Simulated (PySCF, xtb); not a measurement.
C5H7F, SMILES F/C=C\C1CC1.

GFN2-xTB (xtb 6.7.1) at its own geometry gives an orbital gap of 4.75 eV and a dipole moment of 2.20 D.

Geometry optimised at B3LYP-D3(BJ)/def2-SVP. The structure was generated by enumeration; whether it is a known compound was not checked. Other conformers were not sampled.

Question: What does CAM-B3LYP/def2-TZVP (PySCF) give? (The exact figures need the calculation; the answer reports its results.)

Answer: gap 9.70 eV (levels -8.10 and 1.60 eV), dipole 1.48 D.
